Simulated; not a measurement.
Mulliken charges of CHClF$_{4}$Si, SMILES `F[SiH](Cl)C(F)(F)F` from r2SCAN/def2-TZVPP (PBE0-D4/def2-TZVP geometry).

```
atom   x (Å)   y (Å)   z (Å)  charge (e)
  F1  -0.907  -1.842   0.302      -0.288
 Si2   0.308  -0.906  -0.083       0.658
 Cl3   1.784  -1.085   1.283      -0.191
  C4  -0.346   0.906  -0.029       0.382
  F5  -1.358   1.070  -0.899      -0.171
  F6  -0.795   1.261   1.180      -0.165
  F7   0.618   1.775  -0.374      -0.169
  H8   0.789  -1.236  -1.434      -0.056
```

Task: By hand: the dipole of these point charges (1 e Å = 4.8032 D).

Result: Σ q r = (0.206, -0.134, -0.295) e Å, of length 0.384 e Å = 1.84 D.

Task: How does the dipole of the full density compare? (Estimate.)

Result: Computed: (0.193, -0.196, -0.151) e Å, 1.51 D; the point charges give 1.22 times that, at 23° from its direction.

Point charges leave out the atoms' own dipoles, such as those of lone pairs, and Mulliken's split depends on the basis, so the two needn't agree.

Wall times of runs on this molecule (8 atoms): PBE0-D4/def2-TZVPP single point, 4.1 s; PBE0-D4/def2-TZVP relaxation, 44 s; PBE0-D4/def2-TZVP vibrational analysis, 2.7 min. They ran on 4 threads (processor not recorded). The program was a development build.
